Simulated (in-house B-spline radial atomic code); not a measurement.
Ac³⁺. Computed with a B-spline radial atomic code. Model: all-electron spherical atom, spin shells full or empty, radial basis limit, no spin-orbit coupling, Breit or QED, empty-state partial waves extrapolated as (l+1/2)^-4, RPA, G0W0 and static COHSEX of the highest shell as one setting changes (uncorrelated shells keep exact exchange).

Without the two-electron picture change, core correlation of heavy ions comes too large.

Given: element Ac; charge 3; filled core Xe; hamiltonian one-electron scalar X2C; mean-field start Hartree-Fock; highest l of empty states 9; nuclear rms radius 5.6697 fm; highest mean-field shell 6p.

Shell: 4f 7 7, 5d 5 5, 6s 1 1, 6p 3 3 (electrons up and down).

```json
{"natural log step of frequency grid": "0.25", "RPA correlation energy (hartree)": "-7.3633", "G0W0 level (eV)": "-47.556", "G0W0 minus most complete (meV)": "0", "RPA minus most complete (millihartree)": "0", "linearised minus solved G0W0 (meV)": "-0.3"}
{"natural log step of frequency grid": "0.4", "RPA correlation energy (hartree)": "?", "G0W0 level (eV)": "?", "G0W0 minus most complete (meV)": "?", "RPA minus most complete (millihartree)": "?", "linearised minus solved G0W0 (meV)": "?"}
{"natural log step of frequency grid": "0.6", "RPA correlation energy (hartree)": "-7.3633", "G0W0 level (eV)": "-47.556", "G0W0 minus most complete (meV)": "0", "RPA minus most complete (millihartree)": "0", "linearised minus solved G0W0 (meV)": "-0.3"}
{"natural log step of frequency grid": "0.9", "RPA correlation energy (hartree)": "-7.3633", "G0W0 level (eV)": "-47.556", "G0W0 minus most complete (meV)": "-0.1", "RPA minus most complete (millihartree)": "0", "linearised minus solved G0W0 (meV)": "-0.3"}
{"natural log step of frequency grid": "1.3", "RPA correlation energy (hartree)": "?", "G0W0 level (eV)": "?", "G0W0 minus most complete (meV)": "?", "RPA minus most complete (millihartree)": "?", "linearised minus solved G0W0 (meV)": "?"}
{"natural log step of frequency grid": "1.8", "RPA correlation energy (hartree)": "-7.3714", "G0W0 level (eV)": "-47.546", "G0W0 minus most complete (meV)": "10.2", "RPA minus most complete (millihartree)": "-8.1", "linearised minus solved G0W0 (meV)": "-0.2"}
{"natural log step of frequency grid": "2.5", "RPA correlation energy (hartree)": "-7.3621", "G0W0 level (eV)": "-47.499", "G0W0 minus most complete (meV)": "57.6", "RPA minus most complete (millihartree)": "1.2", "linearised minus solved G0W0 (meV)": "-0.2"}
{"natural log step of frequency grid": "3.5", "RPA correlation energy (hartree)": "-7.3969", "G0W0 level (eV)": "-47.496", "G0W0 minus most complete (meV)": "60.1", "RPA minus most complete (millihartree)": "-33.7", "linearised minus solved G0W0 (meV)": "-0.1"}
```

(1) What follows for natural log step of frequency grid = 0.4?

(2) What follows for natural log step of frequency grid = 1.3?

Results:

(1) RPA correlation energy -7.3633 hartree; G0W0 level -47.556 eV; G0W0 minus most complete 0 meV; RPA minus most complete 0 millihartree; linearised minus solved G0W0 -0.3 meV.

(2) RPA correlation energy -7.3616 hartree; G0W0 level -47.555 eV; G0W0 minus most complete 1 meV; RPA minus most complete 1.6 millihartree; linearised minus solved G0W0 -0.2 meV.

Time and hardware: 8 timed runs behind this took 1.7 to 8 s of wall time each (median 2.8 s), on one thread of Arm Neoverse V1. The hosts were shared, so the times are rough.
